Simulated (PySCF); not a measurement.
# A small calculation by hand: dipole moment from atomic charges

Al(H)2(OH)(SH2) (AlH5OS), SMILES S.[OH][AlH2] (of its parts, which are bonded in the computed structure), neutral, multiplicity 1. Atoms are numbered in the order given.

```xyz
8

Al     0.9460     0.6150     0.0075
H      1.5630     0.5282     1.4845
H      1.7331     0.0740    -1.2733
O     -0.2647     1.8119    -0.3415
H     -0.6081     2.3610     0.3765
S     -0.7377    -1.3679     0.2044
H     -1.1625    -1.1934    -1.0698
H      0.0980    -2.3733    -0.1541
```

The structure is a stationary point at PBE-D3(BJ)/def2-TZVP.

Charges (e) from ωB97X/def2-TZVPD (PySCF):

```json
[
 {"atom": "Al1", "IAO": "0.772", "ESP fit": "0.811"},
 {"atom": "H2", "IAO": "-0.252", "ESP fit": "-0.302"},
 {"atom": "H3", "IAO": "-0.245", "ESP fit": "-0.306"},
 {"atom": "O4", "IAO": "-0.867", "ESP fit": "-0.759"},
 {"atom": "H5", "IAO": "0.352", "ESP fit": "0.371"},
 {"atom": "S6", "IAO": "-0.009", "ESP fit": "-0.171"},
 {"atom": "H7", "IAO": "0.128", "ESP fit": "0.191"},
 {"atom": "H8", "IAO": "0.121", "ESP fit": "0.166"}
]
```

The dipole moment of the full density is 3.15 D.

What dipole moment does each set of point charges give, and which comes closer to that of the density?


μ = Σ q r, and 1 e Å = 4.8032 D.
IAO: Σ q r = (-0.203, -0.844, 0.215) e Å, |μ| = 4.29 D.
ESP fit: Σ q r = (-0.339, -0.571, 0.081) e Å, |μ| = 3.21 D.
ESP fit comes closer in size. Point charges leave out the atoms' own dipoles (lone pairs, polarised bonds); fits to the potential absorb them, partitions of the density don't.
